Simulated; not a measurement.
Reactions of `B1NC[SiH2]1`.

Calculated with an electronic-structure code (gas phase, PBE0-D4/def2-TZVP geometries, no zero-point term in ΔE). CBS: MP2 limit from def2 TZ/QZ plus the TZ coupled-cluster correction, frozen cores. This one scheme is used for every species, atoms too. Open shells (•) are unrestricted, without spin–orbit coupling. Spin–orbit coupling would lower the free atoms: a little for B, C, Si. One conformer a species, not always the lowest. Close contacts that the SMILES don't draw, and that count in the energies: Si···N 2.39 Å in `B1NC[SiH2]1`.

```tsv
reaction	CCSD(T)/def2-SVP (eV)	CCSD/CBS(def2) (eV)	CCSD(T)/CBS(def2) (eV)
`B1NC[SiH2]1` → `[SiH3]N1BC1`	0.19	0.12	0.15
`B1NC[SiH2]1` → `B[SiH2]C=N`	1.99	1.88	1.91
`B1NC[SiH2]1` → `C=NB[SiH3]`	0.21	0.40	0.39
`B1NC[SiH2]1` → `CN1B[SiH2]1`	0.15	0.17	0.17
`B1NC[SiH2]1` → `NB1C[SiH2]1`	0.19	0.11	0.11
`B1NC[SiH2]1` → `BN1C[SiH2]1`	0.39	0.24	0.26
`B1NC[SiH2]1` → `B1CN[SiH2]1`	1.33	1.05	1.10
`B1NC[SiH2]1` → `CB1N[SiH2]1`	-0.47	-0.55	-0.54
`B1NC[SiH2]1` → B• + C• + 6 H• + N• + Si•	35.03	36.46	36.98
```

Largest T1 diagnostic: 0.017, for `C=NB[SiH3]`.

Wall times of runs on species here (10 atoms): CCSD(T)/def2-SVP single point (9 runs), 2 to 6 s each; PBE0-D4/def2-TZVP vibrational analysis (9 runs), 84 s to 3.7 min each. They ran on 2 threads of various AMD EPYC, Arm Neoverse and Intel Xeon processors. The hosts were shared, and the program was a development build.
